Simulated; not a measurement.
Molecule: CH7ClFNSi2, net charge 0, singlet state. SMILES: N([Si](Cl)(C)F)[SiH3]

Atoms: C1, Si2, F3, Cl4, N5, Si6, H7, H8, H9, H10, H11, H12, H13. Bonds: C1-Si2, C1-H7, C1-H8, C1-H9, Si2-F3, Si2-Cl4, Si2-N5, N5-Si6, N5-H10, Si6-H11, Si6-H12, Si6-H13.

Optimised bond lengths (Å) and angles (degrees) at several levels: HF/def2-TZVP with the program; SVWN5/def2-TZVP with the program; PBE/def2-TZVP with the program; r2SCAN/def2-TZVP with the program; B3LYP-D3(BJ)/def2-TZVP with the program; PBE0/def2-TZVP with the program; wB97X-V/def2-TZVP with the program.

| coordinate | HF/def2-TZVP | SVWN5/def2-TZVP | PBE/def2-TZVP | r2SCAN/def2-TZVP | B3LYP-D3(BJ)/def2-TZVP | PBE0/def2-TZVP | wB97X-V/def2-TZVP |
|---|---|---|---|---|---|---|---|
| C1-Si2 | 1.849 | 1.828 | (withheld) | 1.842 | 1.846 | 1.843 | 1.845 |
| C1-H7 | 1.085 | 1.102 | (withheld) | 1.093 | 1.091 | 1.093 | 1.094 |
| C1-H9 | 1.084 | 1.100 | (withheld) | 1.092 | 1.090 | 1.091 | 1.093 |
| Si2-F3 | 1.572 | 1.596 | (withheld) | 1.597 | 1.602 | 1.596 | 1.600 |
| Si2-Cl4 | 2.057 | 2.043 | (withheld) | 2.054 | 2.062 | 2.052 | 2.051 |
| Si2-N5 | 1.695 | 1.698 | (withheld) | 1.705 | 1.705 | 1.703 | 1.705 |
| N5-Si6 | 1.727 | 1.727 | (withheld) | 1.734 | 1.736 | 1.733 | 1.736 |
| N5-H10 | 0.999 | 1.023 | (withheld) | 1.012 | 1.012 | 1.011 | 1.013 |
| Si2-C1-H7 | 110.7 | 110.7 | 110.7 | 110.7 | 110.7 | 110.7 | 110.8 |
| Si2-C1-H8 | 110.3 | 109.8 | (withheld) | 110.2 | 110.2 | 110.0 | 110.0 |
| H7-C1-H8 | 108.0 | 108.2 | 108.1 | 108.0 | 108.1 | 108.1 | 108.1 |
| H7-C1-H9 | 108.4 | 108.5 | 108.5 | 108.4 | 108.5 | 108.5 | 108.6 |
| H8-C1-H9 | 108.5 | 108.6 | (withheld) | 108.5 | 108.6 | 108.6 | 108.6 |

Task: Fill in the missing entries.

Result: 
- C1-Si2, PBE/def2-TZVP: 1.854
- C1-H7, PBE/def2-TZVP: 1.100
- C1-H9, PBE/def2-TZVP: 1.098
- Si2-F3, PBE/def2-TZVP: 1.616
- Si2-Cl4, PBE/def2-TZVP: 2.068
- Si2-N5, PBE/def2-TZVP: 1.717
- N5-Si6, PBE/def2-TZVP: 1.747
- N5-H10, PBE/def2-TZVP: 1.020
- Si2-C1-H8, PBE/def2-TZVP: 110.1
- H8-C1-H9, PBE/def2-TZVP: 108.7
